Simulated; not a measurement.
Molecule: C4H3OSe, net charge 0, doublet state. It need not be the lowest isomer of its formula. 
Coordinates optimised at B3LYP-D3(BJ)/def2-TZVP:
SMILES: Oc1[c]cc[se]1
```xyz
9

O      2.1800     0.5512    -0.7793
C      0.8920     0.6234    -0.3747
C      0.0459     1.6526    -0.4330
C     -1.3056     1.5023    -0.0433
C     -1.5995     0.2429     0.3707
Se    -0.1105    -0.9028     0.2532
H      2.6857    -0.0221    -0.1919
H     -2.0259     2.3078    -0.0508
H     -2.5380    -0.1275     0.7501
```
Charge 0, spin multiplicity 2.

Total electronic energies in hartree. Valence correlation only, unless marked. Open shells are spin-unrestricted. Spin-orbit coupling is left out. The frozen core is the preceding noble-gas configuration, with the filled d and f shells of earlier blocks. No relativistic terms. CBS marks a two-point X^-3 extrapolation of the correlation energy; Hartree-Fock from the larger set. [CCSD(T)-MP2]/basis is that difference in the basis named.

The UHF reference is spin-contaminated (<S^2> 0.45 over the pure value in the largest basis). 

```
level                                                     program  energy (Eh)
-------------------------------------------------  --------------  -----------
BLYP-D3(BJ)/def2-TZVPD                            unnamed + dftd3  -2630.96945
PBE0/def2-SVP                                             unnamed  -2629.87952
PBE0-D3(BJ)/def2-TZVPD                            unnamed + dftd3  -2630.44100
PBE0/def2-QZVPP                                           unnamed          [?]
HSE06-D3(BJ)/def2-TZVPD                           unnamed + dftd3  -2630.43096
HSE06/def2-TZVPD                                          unnamed  -2630.42456
LC-wPBE-D3(BJ)/def2-TZVPD                         unnamed + dftd3  -2630.49030
RPA@PBE/cc-pVTZ                                           unnamed          [?]
MP2/cc-pVDZ                                               unnamed  -2628.56188
MP2/cc-pVQZ                                               unnamed  -2628.98482
SCS-MP2/6-31G*                                            unnamed  -2628.21982
CCSD/6-31G                                                unnamed  -2627.89134
CCSD(T)/cc-pVTZ                                           unnamed  -2628.99632
RI-MP2/CBS(cc-pVTZ,cc-pVQZ)+[CCSD(T)-MP2]/cc-pVTZ         unnamed   -2629.1372
CCSD(T)/CBS(cc-pVTZ,cc-pVQZ)                              unnamed   -2629.1288
```

Fill in the missing entries.


- PBE0/def2-QZVPP, energy (Eh): -2630.49552
- RPA@PBE/cc-pVTZ, energy (Eh): -2629.42423
